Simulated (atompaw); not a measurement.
**PBE PAW (atompaw) dataset for zirconium, scalar-relativistic all-electron reference.**

The input file (atompaw 4.2.0.5):

```
Zr 40
GGA-PBE scalarrelativistic loggrid 1500 logderivrange -6 5 276
5 5 4 0 0 0
5 0 1.75
5 1 0
4 2 2
0 0 0
c
c
c
v
v
c
c
v
v
c
v
2
2.50 2.10 2.50 1.80
n
n
y
1.1
n
custom polynom vanderbiltortho sinc
3 0.5 ultrasoft
1.65
2.15
1.85
2.50
2.50
2.50
PWSCFOUT
UPFDX 0.0125d0 UPFXMIN -7.d0 UPFZMESH 40.d0
END
```

Command:

```bash
atompaw < Zr.input > Zr.log
```

Output (summary file):

```
Completed calculations for Zr (AE)

 Exchange-correlation type: GGA, Perdew-Burke-Ernzerhof

 Radial integration grid is logarithmic
 r0 =   2.1400192E-04 h =   8.5600766E-03   n =      1500 rmax =   8.0000000E+01

 Scalar relativistic calculation

 AEatom converged in  32 iterations
   nz     =  40.00
   delta  =       8.756756539860E-17

 All Electron Orbital energies:
  n  l      occupancy      energy
  1  0      2.0000000E+00 -1.3102383E+03
  2  0      2.0000000E+00 -1.8164380E+02
  3  0      2.0000000E+00 -2.9863808E+01
  4  0      2.0000000E+00 -4.1199498E+00
  5  0      1.7500000E+00 -4.2284369E-01
  2  1      6.0000000E+00 -1.6199111E+02
  3  1      6.0000000E+00 -2.3461121E+01
  4  1      6.0000000E+00 -2.5000569E+00
  5  1      0.0000000E+00 -1.9065179E-01
  3  2      1.0000000E+01 -1.2954398E+01
  4  2      2.0000000E+00 -3.7449681E-01

 Total energy
   Total                    :    -7196.96848561428669

 ---
 Completed calculations for Zr (SC)

 Exchange-correlation type: GGA, Perdew-Burke-Ernzerhof

 Radial integration grid is logarithmic
 r0 =   2.1400192E-04 h =   8.5600766E-03   n =      1500 rmax =   8.0000000E+01

 Scalar relativistic calculation

 SCatom converged in   1 iterations
   nz     =  40.00
   delta  =       4.562384005804E-17

 Valence Electron Orbital energies:
  n  l      occupancy      energy
   4  0      2.0000000E+00 -4.1199498E+00
   5  0      1.7500000E+00 -4.2284369E-01
   4  1      6.0000000E+00 -2.5000569E+00
   5  1      0.0000000E+00 -1.9065179E-01
   4  2      2.0000000E+00 -3.7449681E-01

 Total energy
   Total                    :    -7196.96848561342904
   Valence                  :     -306.57913407063631

 PAW parameters:
       lmax =            2
         rc =    2.5185249065646618
        irc =         1096
   rc_shape =    2.1041151706417183
    rc_vloc =    2.5185249065646618
    rc_core =    1.8036217191350665
   Vloc: Non norm-conserving form with l= 3;e=   5.0000E-01
   Projector type: polynomial pseudization + Vanderbilt ortho.
   Sinc^2 compensation charge shape zeroed at   2.1041E+00

 Number of basis functions     6
 No.   n  nodes  l      Energy         Cp coeff         Occ
  1    4    3    0   -0.4119950E+01  0.4503711E+01  0.2000000E+01
  2    5    4    0   -0.4228437E+00  0.1356050E+02  0.1750000E+01
  3    4    2    1   -0.2500057E+01 -0.3924681E+00  0.6000000E+01
  4    5    3    1   -0.1906518E+00  0.2812602E+02  0.0000000E+00
  5    4    1    2   -0.3744968E+00 -0.2755538E+02  0.2000000E+01
  6  999    2    2    0.1100000E+01 -0.2789396E+01  0.0000000E+00

 Eigenvalues of overlap operator (in the basis of projectors):
    1        4.87712613E-01
    2        7.47688023E-01
    3        8.03186168E-01
    4        1.42501502E+01
    5        2.53596406E+02
    6        4.26920703E+02

 Orbital leakage outside PAW augmentation regions
   orb  is_core?  %out_of_sphere
   1 0    T           0.00
   2 0    T           0.00
   3 0    T           0.00
   4 0    F           0.79
   5 0    F          82.50
   2 1    T           0.00
   3 1    T           0.00
   4 1    F           2.81
   5 1    F          94.03
   3 2    T           0.00
   4 2    F          32.50

 Summary of PAW energies
   Total valence energy     :   -306.57913094854342
   Smooth energy            :     28.41893874491112
   One center               :   -334.99806969345457
   Smooth kinetic           :     27.86308220981548
   Vloc energy              :      2.17823778397619
   Smooth exch-corr         :    -12.38794691814921
   One-center xc            :   -215.31737460524354
```

The run took about 5.8 s on one core of a shared server CPU.
